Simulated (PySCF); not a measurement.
**Nuclear repulsion and electron count by hand**

System: arsenic trifluoride (AsF3), singlet, at a GFN2-xTB geometry. Level: DF-M062X/def2-TZVPD run with PySCF. Sums are taken with unrounded values, so a last digit can differ.

Coordinates (Å):

```
atom         x         y         z
----  --------  --------  --------
F1    -0.84303  -1.17073  -0.50770
As2    0.01319  -0.00552   0.42391
F3     1.41635  -0.12051  -0.56436
F4    -0.62170   1.31147  -0.48229
```

Task: Work out the nuclear repulsion energy and the numbers of alpha and beta electrons.

Result: In atomic units each pair adds Z_i Z_j / r_ij, with r in bohr (1 bohr = 0.529177 Å).
| pair | r (Å) | r (bohr) | Z_i Z_j | term (Eh) |
|---|---|---|---|---|
| F1-As2 | 1.7201 | 3.2505 | 297 | 91.3702 |
| F1-F3 | 2.4922 | 4.7095 | 81 | 17.1992 |
| F1-F4 | 2.4922 | 4.7095 | 81 | 17.1992 |
| As2-F3 | 1.7201 | 3.2505 | 297 | 91.3702 |
| As2-F4 | 1.7201 | 3.2505 | 297 | 91.3702 |
| F3-F4 | 2.4922 | 4.7095 | 81 | 17.1992 |
The sum is 325.7080 Eh; PySCF gives 325.7080 Eh. The atomic numbers add up to 60, so at charge +0 there are 60 electrons; multiplicity 1 means 0 unpaired, so 30 alpha and 30 beta.
